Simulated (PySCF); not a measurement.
# A series of derivatives of CC(O)C=N[SiH3]

Parent skeleton `[CH3:1][CH:2]([OH:3])[CH:4]=[N:5][SiH3:6]`; one hydrogen on atom 4 is replaced by X. Hydrogens on one atom are averaged.

Method: geometry: GFN2-xTB, shielding tensors at PBE0/pcSseg-1 (GIAO), in PySCF 2.14 (in vacuum, single conformer, non-relativistic Hamiltonian, equivalent nuclei averaged).

Referencing at the same level of theory: ¹³C and ²⁹Si and ¹H vs TMS; ¹⁷O vs H2O; NH3 for ¹⁵N.

Known members:
```csv
X,C1,C2,O3,C4,N5,Si6,H(C1),H(C2),H(Si6)
CH2OH,24.7,76.7,43.7,199.7,315.2,-68.7,1.31,4.31,5.15
cPr,22.1,80.3,64.5,198.8,307.7,-66.9,1.46,4.62,5.17
```

Four more derivatives gave (δ, ppm):
```tsv
compound	C1	C2	O3	C4	N5	Si6	H(C1)	H(C2)	H(Si6)
1	22.5	75.2	66.2	194.8	347.3	-70.5	1.38	4.57	5.24
2	24.3	77.1	49.5	194.1	318.9	-69.2	1.24	4.33	5.05
3	26.0	78.1	43.1	176.5	351.1	-60.8	1.37	4.52	5.09
4	25.7	72.7	44.3	194.3	321.4	-63.4	1.21	4.10	4.93
```

Question: Their substituents are CH2OCH3, allyl, ethynyl, nPr. Which is which?

Answer: 1: X = nPr (CCC/C(=N/[SiH3])[C@H](C)O); 2: X = allyl (C=CC/C(=N\[SiH3])[C@@H](C)O); 3: X = ethynyl (C#C/C(=N\[SiH3])[C@@H](C)O); 4: X = CH2OCH3 (COC/C(=N\[SiH3])[C@H](C)O).

Experimental scales use liquid or dissolved standards, which lie at an offset from isolated H2O (liquid H2O: subtract about 36 ppm) and NH3 (liquid NH3: subtract about 20 ppm). Unscaled 15N shifts of sp2 nitrogen come out 20 to 40 ppm too high even then.

Time and hardware: 6 timed runs behind this (PBE0/pcSseg-1 NMR shielding; inputs of 17 to 24 atoms) needed 49 s to 2.1 min of wall time each (median 68 s), on one thread of Arm Neoverse N1 or Arm Neoverse V2. The hosts were shared with other jobs.
